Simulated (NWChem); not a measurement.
|  | SMILES | formula | geometry optimised at |
|---|---|---|---|
| A | [OH2]->[CuH] | CuH3O | PBE0/def2-SVP |
| B | [SiH3][InH2] | InSiH5 | PBE0/def2-SVP |
| C | N[SiH](Cl)C=C | C2H6ClNSi | B3LYP/6-31G* (spherical d) |
| D | [SnH2]([F])[Br] | SnH2BrF | PBE0/def2-SVP |

Question: Rank by dipole moment, lowest first, as NWChem gives it at BHandHLYP/def2-SVP; def2 core potentials past Kr. Flexible species stand in one conformer each, which need not be the lowest.

Answer: B (0.20 D), C (1.90 D), D (3.08 D), A (6.37 D)
